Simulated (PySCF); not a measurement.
Spin states and ions at one geometry of [WO3(CN)]−

PySCF 2.14.0, RKS PBE, W def2-SVP with ECP60, O def2-SVP, C def2-SVP, N def2-SVP; non-relativistic Hamiltonian with scalar-relativistic core potentials where named; density fitting; no spin-orbit coupling; singlets restricted, open shells unrestricted. The geometry is relaxed for charge -1, singlet, vacuum:

```xyz
6

W     0.1094   -0.1094    0.1094
O     1.1105    0.9385    1.1105
O    -0.9385   -1.1105    1.1105
O     1.1105   -1.1105   -0.9385
C    -1.1364    1.1364   -1.1364
N    -1.8165    1.8165   -1.8165
```

Energies count from the relaxed state; an electron taken off or put on is at rest in vacuum. Charges and spins are Mulliken's.

| state | energy (eV) | spin squared | charge on W1 (e) | spin on W1 (e) | dipole about the centre of mass (D) |
| --- | --- | --- | --- | --- | --- |
| charge -1, singlet, vacuum | 0.00 | 0.00 | 0.76 | 0.00 | 0.99 |
| charge 0, doublet, vacuum | 5.36 | 0.76 | 1.07 | -0.16 | 1.49 |

Q: What does the state charge -1, triplet, vacuum give?

A: energy (eV) 4.11, spin squared 2.01, charge on W1 (e) 0.67, spin on W1 (e) 0.47, dipole about the centre of mass (D) 3.75.

With an electron taken off (doublet) the charges change, summed by element, by W +0.31 e, O +0.56 e, C -0.00 e, N +0.13 e. The vertical ionisation energy is 5.36 eV, against −ε(HOMO) = 2.06 eV of the relaxed state. The level lies 3.3 eV too high, as is usual for semilocal functionals and global hybrids, which keep a self-interaction error.

Open shells may have lower solutions than those found. Hard to converge, so the more doubtful: charge -1, triplet, vacuum.

Timing: 4 timed runs behind this (inputs of 6 atoms) took 10 s to 2 min of wall time each, on 2 threads of Intel Xeon at 2.7 GHz. The hosts were shared with other jobs, which can slow a run.
